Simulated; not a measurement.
`[Cl][GeH]1[CH2][O]1` + H–F → `[F][GeH]1[CH2][O]1` + HCl  (ligand exchange at a Ge–Cl bond)

Gas-phase electronic energies from the program, PBE0-D4/def2-TZVP geometries. CBS: MP2 limit from def2 TZ/QZ plus the TZ coupled-cluster correction, frozen cores. This one scheme is used for every species. Functionals use def2-TZVPP. HSE06 is defined as in plane-wave codes. For Ge outer-core shells are correlated without core-valence functions, which leaves a few kJ/mol of doubt a bond. Scalar relativity is left out up to krypton.

`[Cl][GeH]1[CH2][O]1`:

Z-matrix (Å, degrees):
```
Ge
C 1 1.889
O 1 1.812 2 45.7
Cl 1 2.132 2 119.7 3 94.0
H 1 1.520 2 129.6 3 -86.8
H 2 1.090 1 117.9 3 -105.9
H 2 1.090 1 121.0 3 105.1
```

H–F:

Cartesian coordinates in Å:
```
F -0.037 -0.231 0.396
H 0.037 0.231 -0.396
```

`[F][GeH]1[CH2][O]1`:

```xyz
7

F    -1.293    0.015    1.831
Ge   -0.773   -0.362    0.226
C     0.738    0.533   -0.454
O     0.987   -0.751    0.163
H    -1.721   -1.400   -0.345
H     0.940    0.577   -1.524
H     1.122    1.387    0.103
```

HCl:

```xyz
2

Cl   -0.418   -0.472    0.105
H     0.418    0.472   -0.105
```

CCSD(T)/CBS gives +5.2 kcal/mol.

Another level gave +1.8 kcal/mol. Which?
A. BLYP/def2-TZVPP
B. HSE06-D4/def2-TZVPP
C. ωB97X-V/def2-TZVPP
D. CCSD(T)/def2-TZVPP

A. BLYP 1.8, ωB97X-V 3.0, HSE06-D4 5.7, CCSD(T)/def2-TZVPP 4.1 kcal/mol.

What do rigid-rotor, harmonic-oscillator terms from PBE0-D4/def2-TZVP frequencies (298.15 K, 1 bar) make of the CCSD(T)/CBS value? (Best estimate.)

The calculation gave: ΔZPE = -1.1 kcal/mol, ΔH = +3.9 kcal/mol, ΔS = 1 J/(mol·K), ΔG = +3.8 kcal/mol.

Largest T1 diagnostic among the species: 0.014.

From BLYP to BHLYP (50 % exact exchange), in def2-TZVPP and without D4, ΔE moves by +1.2 kcal/mol. Leaving LDA and LC-ωPBE aside and taking each functional with its dispersion term where it has one, the values, not all of them listed here, spread over 3.3 kcal/mol, from CAM-B3LYP-D4 to HSE06-D4.

CCSD(T)/CBS has its own doubt, a few kJ/mol and more with outer-core shells, so smaller differences from it don't rank the levels.

Wall times of runs on species here (2 to 7 atoms): PBE0-D4/def2-TZVPP single point (4 runs), 0.15 to 3.1 s each; CAM-B3LYP-D4/def2-TZVPP single point (4 runs), 0.2 to 3.3 s each; LC-wPBE/def2-TZVPP single point (2 runs), 1.3 to 2.6 s each; wB97X-V/def2-TZVPP single point (4 runs), 0.4 to 8 s each; CCSD(T)/def2-TZVPP single point (4 runs), 0.25 to 94 s each; PBE0-D4/def2-TZVP vibrational analysis (4 runs), 1.2 s to 1.8 min each. They ran on 2 threads of AMD EPYC 9R45 or Arm Neoverse V1 (where recorded). Some hosts were shared with other jobs. The program was a development build.
